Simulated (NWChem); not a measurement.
System: In2F6; SMILES of its parts [F][In]([F])[F].[F][In]([F])[F]

Output (shortened):

```
             Northwest Computational Chemistry Package (NWChem) 7.3.0
             --------------------------------------------------------

 D2  symmetry detected

                             Geometry "geometry" -> ""
                             -------------------------

 Output coordinates in angstroms (scale by  1.889725989 to convert to a.u.)

  No.       Tag          Charge          X              Y              Z
 ---- ---------------- ---------- -------------- -------------- --------------
    1 In                  49.0000     0.00000000     1.74083708     0.00000000
    2 In                  49.0000     0.00000000    -1.74083708     0.00000000
    3 F                    9.0000     0.00000000     0.00000000     1.31835851
    4 F                    9.0000     1.61600222     2.55491907     0.71980701
    5 F                    9.0000    -1.61600222     2.55491907    -0.71980701
    6 F                    9.0000     0.00000000     0.00000000    -1.31835851
    7 F                    9.0000     1.61600222    -2.55491907    -0.71980701
    8 F                    9.0000    -1.61600222    -2.55491907     0.71980701

 Effective nuclear repulsion energy (a.u.)    1646.1416146742

      Symmetry information
      --------------------

 Group name             D2
 Group number             11
 Group order               4
 No. of unique centers     3

                                Z-matrix (autoz)
                                --------

 Units are Angstrom for bonds and degrees for angles

      Type          Name      I     J     K     L     M      Value
      ----------- --------  ----- ----- ----- ----- ----- ----------
    1 Stretch                  1     3                       2.18371
    2 Stretch                  1     4                       1.94739
    3 Stretch                  1     5                       1.94739
    4 Stretch                  1     6                       2.18371
    5 Stretch                  2     3                       2.18371
    6 Stretch                  2     6                       2.18371
    7 Stretch                  2     7                       1.94739
    8 Stretch                  2     8                       1.94739
    9 Bend                     1     3     2               105.72576
   10 Bend                     1     6     2               105.72576
   11 Bend                     3     1     4                96.32132
   12 Bend                     3     1     5               123.80789
   13 Bend                     3     1     6                74.27424
   14 Bend                     3     2     6                74.27424
   15 Bend                     3     2     7               123.80789
   16 Bend                     3     2     8                96.32132
   17 Bend                     4     1     5               130.57842
   18 Bend                     4     1     6               123.80789
   19 Bend                     5     1     6                96.32132
   20 Bend                     6     2     7                96.32132
   21 Bend                     6     2     8               123.80789
   22 Bend                     7     2     8               130.57842
   23 Torsion                  1     3     2     6           0.00000
   24 Torsion                  1     3     2     7          87.08300
   25 Torsion                  1     3     2     8        -123.39380
   26 Torsion                  1     6     2     3          -0.00000
   27 Torsion                  1     6     2     7        -123.39380
   28 Torsion                  1     6     2     8          87.08300
   29 Torsion                  2     3     1     4        -123.39380
   30 Torsion                  2     3     1     5          87.08300
   31 Torsion                  2     3     1     6          -0.00000
   32 Torsion                  2     6     1     3           0.00000
   33 Torsion                  2     6     1     4          87.08300
   34 Torsion                  2     6     1     5        -123.39380

                           NWChem Geometry Optimization
                           ----------------------------

 maximum gradient threshold         (gmax) =   0.000450
 rms gradient threshold             (grms) =   0.000300
 maximum cartesian step threshold   (xmax) =   0.001800
 rms cartesian step threshold       (xrms) =   0.001200
 fixed trust radius                (trust) =   0.300000
 source of zmatrix                         =   autoz

          -------------------
          Energy Minimization
          -------------------

 Using diagonal initial Hessian
 Scaling for Hessian diagonals: bonds = 1.00  angles = 0.25  torsions = 0.10

          --------
          Step   0

                                 NWChem DFT Module
                                 -----------------

[...]

      ----------------------
      Optimization converged
      ----------------------

  Step       Energy      Delta E   Gmax     Grms     Xrms     Xmax
  ---- ---------------- -------- -------- -------- -------- --------
@    9    -978.49485875 -9.6D-08  0.00001  0.00000  0.00017  0.00041
                                     ok       ok       ok       ok

                                Z-matrix (autoz)
                                --------

 Units are Angstrom for bonds and degrees for angles

      Type          Name      I     J     K     L     M      Value     Gradient
      ----------- --------  ----- ----- ----- ----- ----- ---------- ----------
    1 Stretch                  1     3                       2.13664    0.00000
    2 Stretch                  1     4                       1.95137    0.00001
    3 Stretch                  1     5                       1.95137    0.00001
    4 Stretch                  1     6                       2.13664    0.00000
    5 Stretch                  2     3                       2.13664    0.00000
    6 Stretch                  2     6                       2.13664    0.00000
    7 Stretch                  2     7                       1.95137    0.00001
    8 Stretch                  2     8                       1.95137    0.00001
    9 Bend                     1     3     2               102.82014    0.00000
   10 Bend                     1     6     2               102.82014    0.00000
   11 Bend                     3     1     4               108.20560    0.00000
   12 Bend                     3     1     5               108.20574    0.00000
   13 Bend                     3     1     6                77.17986   -0.00000
   14 Bend                     3     2     6                77.17986   -0.00000
   15 Bend                     3     2     7               108.20574    0.00000
   16 Bend                     3     2     8               108.20560    0.00000
   17 Bend                     4     1     5               132.87932   -0.00000
   18 Bend                     4     1     6               108.20574    0.00000
   19 Bend                     5     1     6               108.20560    0.00000
   20 Bend                     6     2     7               108.20560    0.00000
   21 Bend                     6     2     8               108.20574    0.00000
   22 Bend                     7     2     8               132.87932   -0.00000
   23 Torsion                  1     3     2     6           0.00000   -0.00000
   24 Torsion                  1     3     2     7         105.21583    0.00000
   25 Torsion                  1     3     2     8        -105.21600   -0.00000
   26 Torsion                  1     6     2     3          -0.00000    0.00000
   27 Torsion                  1     6     2     7        -105.21600   -0.00000
   28 Torsion                  1     6     2     8         105.21583    0.00000
   29 Torsion                  2     3     1     4        -105.21600   -0.00000
   30 Torsion                  2     3     1     5         105.21583    0.00000
   31 Torsion                  2     3     1     6          -0.00000    0.00000
   32 Torsion                  2     6     1     3           0.00000   -0.00000
   33 Torsion                  2     6     1     4         105.21583    0.00000
   34 Torsion                  2     6     1     5        -105.21600   -0.00000

                         Geometry "geometry" -> "geometry"
                         ---------------------------------

 Output coordinates in angstroms (scale by  1.889725989 to convert to a.u.)

  No.       Tag          Charge          X              Y              Z
 ---- ---------------- ---------- -------------- -------------- --------------
    1 In                  49.0000     0.00000000     1.67006059     0.00000000
    2 In                  49.0000     0.00000000    -1.67006059     0.00000000
    3 F                    9.0000     0.00000000     0.00000000     1.33271146
    4 F                    9.0000     1.78869953     2.45005020     0.00000365
    5 F                    9.0000    -1.78869953     2.45005020    -0.00000365
    6 F                    9.0000     0.00000000     0.00000000    -1.33271146
    7 F                    9.0000     1.78869953    -2.45005020    -0.00000365
    8 F                    9.0000    -1.78869953    -2.45005020     0.00000365

 Effective nuclear repulsion energy (a.u.)    1678.6310017552

      Symmetry information
      --------------------

 Group name             D2
 Group number             11
 Group order               4
 No. of unique centers     3

                Final and change from initial internal coordinates
                --------------------------------------------------

                                Z-matrix (autoz)
                                --------

 Units are Angstrom for bonds and degrees for angles

[...]
```

Level: PBE-D3(BJ)/def2-SVP with def2 effective core potentials on In. No frequency run checked for a minimum. def2 effective core potentials on In; no spin-orbit coupling.

Which NWChem input produces such a log?

One answer among several that fit: the input that was run:
```
start job
memory heap 200 mb stack 900 mb global 1100 mb
geometry units angstroms
  In     1.740830    -0.003805    -0.003180
  In    -1.740830     0.003821     0.003180
  F      0.002826     1.318352    -0.003189
  F      2.559418     0.718932     1.609258
  F      2.550399    -0.730124    -1.618512
  F     -0.002938    -1.318352     0.003189
  F     -2.553545    -0.709480     1.622727
  F     -2.556273     0.720673    -1.613474
end
basis spherical
  * library def2-svp
end
ecp
  In library def2-ecp
end
dft
  xc xpbe96 cpbe96
  disp vdw 4
  iterations 150
end
driver
  maxiter 120
end
task dft optimize
```
